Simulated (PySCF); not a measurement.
**NMR parameters of cyclo-(F2SnSe)2**

cyclo-(F2SnSe)2, F4Se2Sn2, point group Cs.

Geometry:
```tsv
atom	x (Å)	y (Å)	z (Å)
Sn1	-0.085	0.537	-1.521
F2	1.233	0.581	-2.918
F3	-1.598	1.338	-2.395
Se4	0.577	1.768	0.596
Sn5	0.127	-0.559	1.500
F6	-1.231	-0.584	2.858
F7	1.609	-1.368	2.418
Se8	-0.494	-1.799	-0.622
```

GIAO calculations in PySCF 2.14 on the PBE0-D3(BJ)/def2-SVP structure: isolated species, scalar relativity only through the core potential, equivalent atoms averaged; basis pcSseg-1 (def2-TZVP on Sn).

(1) Give the isotropic shieldings (ppm) with KT2, PBE0.

(2) And the chemical shifts, against references computed in the same way?

(3) Which part of the shielding of Se4/Se8 depends on the functional?

Answers

(1) 
```json
{"atoms": "Se4/Se8", "environment": "selenium bonded to 2 Sn", "KT2": "1068", "PBE0": "1209"}
{"atoms": "F2/F3/F6/F7", "environment": "fluorine bonded to Sn", "KT2": "229.8", "PBE0": "283.6"}
{"atoms": "HOMO–LUMO gap (eV)", "environment": "–", "KT2": "2.80", "PBE0": "4.78"}
```

(2) 
| atoms | nucleus, reference | KT2 | PBE0 |
| --- | --- | --- | --- |
| Se4/Se8 | 77Se, Me2Se | 654 | 561 |
| F2/F3/F6/F7 | 19F, CFCl3 | -91.2 | -106.4 |

(3) Diamagnetic: KT2 3004, PBE0 2998 ppm; paramagnetic: KT2 -1936, PBE0 -1790 ppm. The diamagnetic part, set mainly by inner electrons, hardly moves; the paramagnetic part goes with low-lying magnetically allowed excitations and carries the spread.

Sn is described by an effective core potential, so it has no shielding of its own here; spin–orbit effects on the atoms bonded to it, which can be large, are absent, and the values of these neighbours are rough. Relativistic effects, spin–orbit coupling among them, are left out; they matter for Se and for the light atoms bonded to it. Unscaled 19F shifts against computed CFCl3 carry errors that often reach 10 to 50 ppm.

Wall time of the runs with 8 atoms in the input: KT2/pcSseg-1 Sn:def2-TZVP NMR shielding, 77 s; PBE0/pcSseg-1 Sn:def2-TZVP NMR shielding, 81 s. They ran on one thread of Arm Neoverse V1. The times give a sense of scale, and aren't a controlled comparison. The hosts were shared, so the times are rough.
